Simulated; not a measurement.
W(NH)2(OMe)2 (C2H8N2O2W), relaxed as a singlet with RKS r2SCAN-D4/def2-SVP, starting from the GFN2-xTB geometry. Force threshold 0.02 eV/Å.

In the def2 sets W takes a core potential; there is no spin–orbit coupling. Another isomer (singlet) lies 0.80 eV lower at PBE0-D4/def2-TZVP; other spin states weren't run for this one.

Start:

```xyz
15

C    -0.872    0.755   -2.778
C     2.131    0.134    2.091
N    -0.603   -2.079    0.148
N    -1.750    0.425    1.141
O    -0.351    0.418   -1.530
O     1.243    0.137    1.015
W    -0.401   -0.298    0.206
H    -0.890   -3.057    0.218
H    -2.586    0.626    1.694
H    -1.771    1.381   -2.659
H    -1.140   -0.157   -3.336
H    -0.126    1.316   -3.359
H     1.706    0.701    2.935
H     3.082    0.599    1.797
H     2.328   -0.901    2.415
```

```tsv
step	energy (eV)	largest force component (eV/Å)	SCF passes
1	-11096.0656	1.432	23
2	-11096.1419	0.344	29
3	-11096.1664	0.302	21
4	-11096.1927	0.345	28
5	-11096.2057	0.169	22
6	-11096.2113	0.113	22
7	-11096.2121	0.139	22
8	-11096.2125	0.012	22
```

Force components are those of the run's own axes.

End:

```
atom    x (Å)    y (Å)    z (Å)
  C1  -1.0185   0.6826  -2.7767
  C2   2.0703   0.0456   2.2166
  N3  -0.4038  -1.8993   0.0442
  N4  -1.5206   0.5749   0.9835
  O5  -0.1706   0.5340  -1.6716
  O6   1.4447   0.2456   0.9791
  W7  -0.1807  -0.1500   0.0932
  H8  -0.8521  -2.7951   0.2127
  H9  -2.3865   0.5920   1.5148
 H10  -1.9342   1.2372  -2.5031
 H11  -1.3081  -0.3013  -3.1878
 H12  -0.4880   1.2467  -3.5612
 H13   1.4927   0.5156   3.0328
 H14   3.0728   0.5032   2.1885
 H15   2.1823  -1.0318   2.4350
```

By distances, no bond broke or formed. The bond that changes most is N4–W7, from 1.79 to 1.76 Å (atoms count from 1).

No frequencies were taken in this run, so the end may be a saddle point.

It took 26 s on 4 threads of Arm Neoverse V1 on a shared host.
